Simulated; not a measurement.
Input:

Input:
```yaml
crystal:
  periodic: [false, false, false]
  atoms:
    - {symbol: Se, position_ang: [-0.03885525, 0.12174105, 0.63312391]}
    - {symbol: H, position_ang: [-1.16809871, 0.20577809, -0.35528279]}
    - {symbol: O, position_ang: [1.20755107, -0.25260621, -0.30697271]}
basis:
  gaussian:
    orbitals: def2-TZVP
hamiltonian:
  xc: b3lyp
  dispersion: d3bj
magnetization: {spin_polarized: true, initial_magnetization: 1}
relax: {f_tol: 0.002, max_steps: 150}
```

Question: Predict the final energy.

Answer: -2477.38791 Eh (B3LYP-D3(BJ)/def2-TZVP). The basis has 85 functions.
